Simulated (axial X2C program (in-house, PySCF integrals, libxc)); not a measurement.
## Levels of LvCl by electron attachment to LvCl⁺ (EOM-EA-CCSD)

Computed with an in-house all-electron X2C program for linear molecules (integrals from PySCF): two-component X2C with atomic mean-field Coulomb and Gaunt terms, Gaussian nuclei, basis Lv dyall-acv3z, Cl dyall-av3z with contracted cores.

R = 2.710 Å (near the PBE0 minimum at charge 0 of the determinant lowest at the starting distance; the state shown can have its own minimum elsewhere).

Hartree–Fock spinors of LvCl⁺ (one of each Kramers pair; a window near the gap, which can cut inner shells):

```json
{"ω": "1/2", "occupied": "yes", "ε (eV)": "-31.83", "character": "79% Cl s, 9% Lv s, 5% Lv p"}
{"ω": "1/2", "occupied": "yes", "ε (eV)": "-22.49", "character": "91% Lv p, 6% Cl p"}
{"ω": "1/2", "occupied": "yes", "ε (eV)": "-15.95", "character": "81% Cl p, 14% Lv p"}
{"ω": "1/2", "occupied": "yes", "ε (eV)": "-15.71", "character": "86% Cl p, 8% Lv p, 3% Lv d"}
{"ω": "3/2", "occupied": "yes", "ε (eV)": "-15.65", "character": "91% Cl p, 4% Lv p, 2% Lv f"}
{"ω": "3/2", "occupied": "no", "ε (eV)": "-6.34", "character": "89% Lv p, 4% Cl p, 3% Cl d"}
{"ω": "1/2", "occupied": "no", "ε (eV)": "-5.40", "character": "66% Lv p, 12% Lv s, 11% Cl p"}
{"ω": "1/2", "occupied": "no", "ε (eV)": "-3.27", "character": "67% Lv s, 16% Lv p, 8% Lv d"}
{"ω": "1/2", "occupied": "no", "ε (eV)": "-2.40", "character": "71% Lv p, 21% Lv d, 4% Lv s"}
{"ω": "3/2", "occupied": "no", "ε (eV)": "-1.93", "character": "90% Lv p, 8% Lv d"}
{"ω": "1/2", "occupied": "no", "ε (eV)": "-1.83", "character": "79% Lv p, 14% Lv d, 2% Cl p"}
```

Levels of LvCl obtained by attaching an electron to LvCl⁺:

```json
{"Ω": "3/2", "binding energy (eV)": "6.979", "above lowest (cm⁻¹)": "0", "attached spinor": "90% Lv pπ", "one-particle weight": "0.97"}
{"Ω": "1/2", "binding energy (eV)": "5.916", "above lowest (cm⁻¹)": "8575", "attached spinor": "48% Lv pσ, 19% Lv pπ, 11% Cl pσ", "one-particle weight": "0.97"}
{"Ω": "1/2", "binding energy (eV)": "3.565", "above lowest (cm⁻¹)": "27536", "attached spinor": "71% Lv sσ, 7% Lv dσ, 6% Cl sσ", "one-particle weight": "0.98"}
{"Ω": "1/2", "binding energy (eV)": "2.553", "above lowest (cm⁻¹)": "35696", "attached spinor": "56% Lv pπ, 17% Lv pσ, 11% Lv dσ", "one-particle weight": "0.99"}
{"Ω": "3/2", "binding energy (eV)": "2.031", "above lowest (cm⁻¹)": "39905", "attached spinor": "88% Lv pπ, 9% Lv dπ", "one-particle weight": "0.99"}
{"Ω": "1/2", "binding energy (eV)": "1.953", "above lowest (cm⁻¹)": "40535", "attached spinor": "54% Lv pσ, 25% Lv pπ, 12% Lv dσ", "one-particle weight": "0.99"}
{"Ω": "3/2", "binding energy (eV)": "1.726", "above lowest (cm⁻¹)": "42369", "attached spinor": "98% Lv dδ", "one-particle weight": "0.99"}
{"Ω": "5/2", "binding energy (eV)": "1.538", "above lowest (cm⁻¹)": "43881", "attached spinor": "99% Lv dδ", "one-particle weight": "0.99"}
{"Ω": "1/2", "binding energy (eV)": "1.167", "above lowest (cm⁻¹)": "46878", "attached spinor": "73% Lv dπ, 14% Lv pπ", "one-particle weight": "0.99"}
```

This point took 19 s on 1 thread of Intel(R) Xeon(R) Processor @ 2.30GHz, on a shared host.

Reference electrons by ω block (each with its −ω partner): 1/2: 37, 3/2: 19, 5/2: 8, 7/2: 2. 12 electrons of LvCl⁺ correlated (inner shells frozen), 92 natural virtual spinors (a truncated set); levels can be off by some tenths of an eV. Roots sought by Ω: (1/2: 5, 3/2: 4, 5/2: 2, 7/2: 1); the list ends where they run out and leaves out roots under 60 % one-particle weight. The solver can skip a root, and states that need a further excitation, which the method places far too high, are missing though they may lie low or lowest. T1 of the reference 0.022 (Lee–Taylor). The reference was not checked to be the lowest state of its species. Number of frozen shells: Lv 6 s, 5 p, 4 d, 2 f; Cl 2 s, 1 p.
